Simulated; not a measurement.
Reactions of C4H7NO (`C=COC(=C)N`).

Calculated with an electronic-structure code (gas phase, PBE0-D4/def2-TZVP geometries, no zero-point term in ΔE). CCSD(T)/CBS is the MP2 limit (def2-TZVPP, def2-QZVPP) plus CCSD(T) − MP2 in def2-TZVPP, frozen cores. This one scheme is used for every species. DFT in def2-TZVPP. B3LYP here is the variant with VWN-RPA as its local correlation; programs differ in this. Each species was taken in one conformer, which may not be the lowest.

```csv
reaction,CCSD/CBS(def2) (kJ/mol),B3LYP-D4 (kJ/mol)
`C=COC(=C)N` → `CN(C)C#CO`,146,150
`C=COC(=C)N` → `O=C1CCCN1`,-194,-180
`C=COC(=C)N` → `C=C(C)C(N)=O`,-147,-145
`C=COC(=C)N` + H₂ → `C=COC=C` + NH₃,-64,-53
`C=COC(=C)N` → `CC1(O)C=NC1`,9,38
`C=COC(=C)N` → `C=C(C=N)OC`,12,15
`C=COC(=C)N` → `CCN=C=CO`,53,50
`C=COC(=C)N` + `C=CF` → `C=C/C=C\F` + `C=C(N)O`,-61,-57
`C=COC(=C)N` + `[SiH3]S` → `C=CS[SiH3]` + `C=C(N)O`,-27,-24
`C=COC(=C)N` → `CCOCC#N`,-55,-35
```

Q: Give the CCSD(T)/CBS values in the same order. (An estimate is asked.)

A: Computed: 148, -192, -148, -61, 8, 10, 51, -61, -28, -52 kJ/mol.

Largest T1 diagnostic: 0.014, for `C=C(C)C(N)=O`.

Wall times of runs on species here: CCSD(T)/def2-TZVPP single point (16 runs), 0.1 s to 6.4 min each. They ran on 2 to 4 threads of various AMD EPYC, Arm Neoverse and Intel Xeon processors (where recorded), plus one NVIDIA H100 GPU for one of the runs. Some shared hosts and GPUs; development build.
